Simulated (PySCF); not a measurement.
Series formyl-X, proton added: substituent effects on one reactive site. Gas-phase values, no solvent. One relaxed conformer stands for each flexible species; it need not be the lowest. The site is fixed along the series; a substituent can offer a better one. Strings in code marks are SMILES.

Calculation: TPSSh-D3(BJ)/def2-TZVP in PySCF 2.14.0. All candidates: charge +1, multiplicity 1. Excitations are Tamm–Dancoff values on a coarser integration grid. The basis has no diffuse functions, so Rydberg states are missing or too high.

```json
{
 "HOMO–LUMO gap": "4.32 eV",
 "T1 excitation (TDA)": "2.76 eV",
 "HOMO": "-15.05 eV"
}
```

Problem. Say which member has these values.
A) `[H]/[O+]=C\[N+]#[C-]`
B) `[H]/[O+]=C\B`
C) `[H]/[O+]=C\C1CC1` (O–C–C–C torsion 149°)
D) `[H]/[O+]=C/N(C)C` (C–N–C–O torsion 0°)

Solution. A, `[H]/[O+]=C\[N+]#[C-]`. The others give `[H]/[O+]=C\B`: 6.18 eV, 4.57 eV, -15.77 eV; `[H]/[O+]=C\C1CC1` (O–C–C–C torsion 149°): 5.70 eV, 4.33 eV, -13.73 eV; `[H]/[O+]=C/N(C)C` (C–N–C–O torsion 0°): 6.50 eV, 4.72 eV, -13.11 eV
